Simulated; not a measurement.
`F[C]1([InH2])C=N1` + silanol → `[SiH3][O][InH2]` + `FC1C=N1`  (ligand exchange at the In–C bond)

Calculated with an electronic-structure code (gas phase, PBE0-D4/def2-TZVP geometries, no zero-point term in ΔE). CBS: MP2 limit from def2 TZ/QZ plus the TZ coupled-cluster correction, frozen cores. Functionals use def2-TZVPP. HSE06 is defined as in plane-wave codes. def2 core potentials past Kr. For In outer-core shells are correlated without core-valence functions, which leaves a few kJ/mol of doubt a bond.

| level | ΔE (kJ/mol) |
| --- | --- |
| HSE06-D4 | -82.0 |
| BLYP | -85.0 |
| CCSD(T)/def2-TZVPP | -85.8 |
| HF/CBS(def2) | -105.0 |

(1) What does CCSD(T)/CBS give? (An estimate is asked.)

Largest T1 diagnostic among the species: 0.015.

## Answers

(1) The calculation gave: -88.4 kJ/mol. The listed levels differ from it by 6.4, 3.4, 2.6, -16.6 kJ/mol.

In def2-TZVPP, CCSD(T) changes the Hartree–Fock value by +17.3 kJ/mol (the triples alone add +2.4 kJ/mol) and MP2 changes it by +18.4 kJ/mol. From BLYP to BHLYP (50 % exact exchange), in def2-TZVPP and without D4, ΔE moves by −8.5 kJ/mol.

CCSD(T)/CBS has its own doubt, a few kJ/mol and more with outer-core shells, so smaller differences from it don't rank the levels.

Wall times of runs on species here (6 to 8 atoms): PBE0-D4/def2-TZVPP single point (4 runs), 1 to 3.9 s each; PBE0-D4/def2-TZVP vibrational analysis (4 runs), 22 s to 1.8 min each. They ran on 2 to 4 threads of Arm Neoverse V1 or Arm Neoverse V2 (where recorded). Some hosts were shared, and the program was a development build.
